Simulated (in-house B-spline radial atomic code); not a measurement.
Orbital energies and mean radii along the 70-electron series, configuration 1s2 2s2 2p6 3s2 3p6 3d10 4s2 4p6 4d10 4f14 5s2 5p6 5d3/2(2). The effective charge is n√(-2ε), a non-relativistic measure. Computed with an all-electron radial atomic-structure program (B-spline basis): Dirac-Hartree-Fock, jj configuration that fills j = l - 1/2 first, finite nuclei.

For ions that NIST doesn't list, the configuration is carried over from the isoelectronic series.

```tsv
ion	Z	energy of 4f5/2 (Eh)	mean radius of 4f5/2 (bohr)	energy of 4d5/2 (Eh)	mean radius of 4d5/2 (bohr)	energy of 4d3/2 (Eh)	mean radius of 4d3/2 (bohr)	effective charge of 4f5/2
Db35+	105	-68.025	0.27125	-84.413	0.29233	-87.819	0.28169	46.656
Sg36+	106	?	?	?	?	?	?	?
Bh37+	107	-74.342	0.26269	-91.278	0.28419	-95.039	0.2735	48.774
Hs38+	108	-77.595	0.25861	-94.805	0.28028	-98.755	0.26957	49.83
Mt39+	109	-80.911	0.25466	-98.396	0.27648	-102.54	0.26574	50.884
Ds40+	110	?	?	?	?	?	?	?
Rg41+	111	-87.732	0.24713	-105.77	0.26917	-110.32	0.25836	52.985
Cn42+	112	-91.237	0.24353	-109.55	0.26565	-114.32	0.25482	54.033
```

Task: Fill in the row of Sg36+.

Result: energy of 4f5/2 (Eh): -71.152; mean radius of 4f5/2 (bohr): 0.2669; energy of 4d5/2 (Eh): -87.813; mean radius of 4d5/2 (bohr): 0.2882; energy of 4d3/2 (Eh): -91.394; mean radius of 4d3/2 (bohr): 0.27754; effective charge of 4f5/2: 47.716.

Task: Fill in the row of Ds40+.

Result: energy of 4f5/2 (Eh): -84.29; mean radius of 4f5/2 (bohr): 0.25084; energy of 4d5/2 (Eh): -102.05; mean radius of 4d5/2 (bohr): 0.27277; energy of 4d3/2 (Eh): -106.4; mean radius of 4d3/2 (bohr): 0.262; effective charge of 4f5/2: 51.935.

Task: How does the screening of 4f5/2 change?

Result: Z less the effective charge goes from 58.34 at Z = 105 to 57.97 at Z = 112.

Run times: 8 timed runs behind this needed 0.71 to 2.4 s of wall time each (median 1.1 s), on one thread (processor not recorded).
